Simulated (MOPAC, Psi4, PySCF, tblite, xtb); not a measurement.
Dimer ClF ··· H3B (SMILES FCl and B), singlet at R = 2.59 Å between the centres of mass, closest contact 2.29 Å (a higher rigid-body minimum at GFN2-xTB). Geometry in Å and degrees:

```
B
H 1 1.1893
H 1 1.1893 2 120.00
H 1 1.1893 2 120.00 3 -180.00
Cl 1 2.2945 2 92.15 3 86.17
F 5 1.6409 1 114.97 2 31.02
```

Computed with: GFN2-xTB (tblite); SAPT0/jun-cc-pVDZ, frozen core (Psi4); revPBE/def2-TZVP, counterpoise-corrected (Psi4); revPBE-D3(BJ)/def2-TZVP, counterpoise-corrected (Psi4); PBE/def2-TZVP, counterpoise-corrected (Psi4); PBE-D3(BJ)/def2-TZVP, counterpoise-corrected (Psi4); M06-2X/def2-TZVP, counterpoise-corrected (Psi4); HF/aug-cc-pVTZ, counterpoise-corrected (Psi4); MP2/aug-cc-pVTZ = DF-MP2/aug-cc-pVTZ, frozen core, counterpoise-corrected run with Psi4 1.11; SCS-MP2/aug-cc-pVTZ = DF-SCS-MP2/aug-cc-pVTZ, frozen core, counterpoise-corrected in Psi4; MP2/aug-cc-pVDZ = DF-MP2/aug-cc-pVDZ, frozen core, counterpoise-corrected (Psi4); CCSD/aug-cc-pVDZ = DF-CCSD/aug-cc-pVDZ, frozen core, counterpoise-corrected (Psi4 1.11); CCSD(T)/aug-cc-pVDZ = DF-CCSD(T)/aug-cc-pVDZ, frozen core, counterpoise-corrected run with Psi4; PM3, restricted, heats of formation (MOPAC); PM6, restricted, heats of formation (MOPAC); GFN1-xTB (xtb); RKS-B3LYP/6-31G* = restricted B3LYP/6-31G*, spherical d, no counterpoise correction (PySCF 2.14.0); RKS-BP86/6-31G* = restricted BP86/6-31G*, spherical d, no counterpoise correction run with PySCF 2.14.0; RKS-B3LYP/6-311+G** = restricted B3LYP/6-311+G**, spherical d, no counterpoise correction (PySCF 2.14.0); RKS-LDA (SVWN5)/6-31G* = restricted LDA (SVWN5)/6-31G*, spherical d, no counterpoise correction in PySCF.

Q: What interaction energy does each level give?

A: 
```json
[
 {"method": "PM3", "E_int / kcal/mol": "-18.65"},
 {"method": "RKS-LDA (SVWN5)/6-31G*", "E_int / kcal/mol": "-14.55"},
 {"method": "GFN1-xTB", "E_int / kcal/mol": "-9.72"},
 {"method": "PM6", "E_int / kcal/mol": "-8.17"},
 {"method": "PBE-D3(BJ)/def2-TZVP", "E_int / kcal/mol": "-7.84"},
 {"method": "PBE/def2-TZVP", "E_int / kcal/mol": "-6.78"},
 {"method": "revPBE-D3(BJ)/def2-TZVP", "E_int / kcal/mol": "-5.71"},
 {"method": "RKS-BP86/6-31G*", "E_int / kcal/mol": "-4.97"},
 {"method": "GFN2-xTB", "E_int / kcal/mol": "-4.05"},
 {"method": "revPBE/def2-TZVP", "E_int / kcal/mol": "-3.07"},
 {"method": "M06-2X/def2-TZVP", "E_int / kcal/mol": "-1.86"},
 {"method": "MP2/aug-cc-pVTZ", "E_int / kcal/mol": "-1.21"},
 {"method": "RKS-B3LYP/6-31G*", "E_int / kcal/mol": "-1.12"},
 {"method": "RKS-B3LYP/6-311+G**", "E_int / kcal/mol": "0.07"},
 {"method": "SCS-MP2/aug-cc-pVTZ", "E_int / kcal/mol": "1.00"},
 {"method": "MP2/aug-cc-pVDZ", "E_int / kcal/mol": "1.19"},
 {"method": "CCSD(T)/aug-cc-pVDZ", "E_int / kcal/mol": "1.60"},
 {"method": "CCSD/aug-cc-pVDZ", "E_int / kcal/mol": "2.68"},
 {"method": "SAPT0/jun-cc-pVDZ", "E_int / kcal/mol": "3.13"},
 {"method": "HF/aug-cc-pVTZ", "E_int / kcal/mol": "7.92"}
]
```
